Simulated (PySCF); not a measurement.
Gas-phase reaction: 3 CH3GeH3 + C5H6 (cyclopentadiene) ⇌ 3 GeH4 + 2 C4H6 (butadiene)

Method: PySCF energies plus ideal-gas RRHO corrections (1 bar). † marks an energy on the PBE0/def2-TZVP geometry and frequencies; other levels use their own. MP2 freezes the core. 6-31G* has spherical d functions here. All species are closed-shell singlets. B3LYP is the form with VWN-RPA correlation. Ge: all electrons, no relativistic terms. MP2 isn't extrapolated to the basis-set limit; its ΔH°(298 K) is 237.5 kJ in def2-SVP and 265.2 kJ in def2-TZVPP. The harmonic model lacks anharmonicity and excited electronic states, which grow with temperature; levels with a mode under 35 cm⁻¹ are left out. Internal rotation in CH3GeH3, C4H6 (butadiene) is treated as a harmonic vibration of one conformer, which makes the entropy rough.

```json
[
 {"level": "B3LYP/6-31G*", "ΔE electronic, kJ": "225", "ΔH°(298 K), kJ": "198", "ΔS°(298 K), J/K": "123", "ΔG°(600 K), kJ": "124"},
 {"level": "B3LYP/def2-TZVP†", "ΔE electronic, kJ": "208", "ΔH°(298 K), kJ": "183", "ΔS°(298 K), J/K": "124", "ΔG°(600 K), kJ": "109"},
 {"level": "HF/def2-TZVP†", "ΔE electronic, kJ": "196", "ΔH°(298 K), kJ": "172", "ΔS°(298 K), J/K": "124", "ΔG°(600 K), kJ": "97"},
 {"level": "M06-2X/def2-TZVP†", "ΔE electronic, kJ": "268", "ΔH°(298 K), kJ": "244", "ΔS°(298 K), J/K": "124", "ΔG°(600 K), kJ": "169"},
 {"level": "MP2/def2-SVP†", "ΔE electronic, kJ": "262", "ΔH°(298 K), kJ": "237", "ΔS°(298 K), J/K": "124", "ΔG°(600 K), kJ": "163"},
 {"level": "PBE/def2-SVP", "ΔE electronic, kJ": "246", "ΔH°(298 K), kJ": "222", "ΔS°(298 K), J/K": "123", "ΔG°(600 K), kJ": "148"},
 {"level": "PBE/def2-TZVP†", "ΔE electronic, kJ": "245", "ΔH°(298 K), kJ": "221", "ΔS°(298 K), J/K": "124", "ΔG°(600 K), kJ": "147"},
 {"level": "PBE0/def2-QZVP†", "ΔE electronic, kJ": "269", "ΔH°(298 K), kJ": "244", "ΔS°(298 K), J/K": "124", "ΔG°(600 K), kJ": "170"},
 {"level": "PBE0/def2-SVP†", "ΔE electronic, kJ": "273", "ΔH°(298 K), kJ": "249", "ΔS°(298 K), J/K": "124", "ΔG°(600 K), kJ": "174"},
 {"level": "LDA/def2-TZVP†", "ΔE electronic, kJ": "301", "ΔH°(298 K), kJ": "276", "ΔS°(298 K), J/K": "124", "ΔG°(600 K), kJ": "202"},
 {"level": "ωB97X-V/def2-TZVP†", "ΔE electronic, kJ": "273", "ΔH°(298 K), kJ": "249", "ΔS°(298 K), J/K": "124", "ΔG°(600 K), kJ": "174"}
]
```
ΔH° is lowest at HF/def2-TZVP† and highest at LDA/def2-TZVP†. No reference value is set beside these.
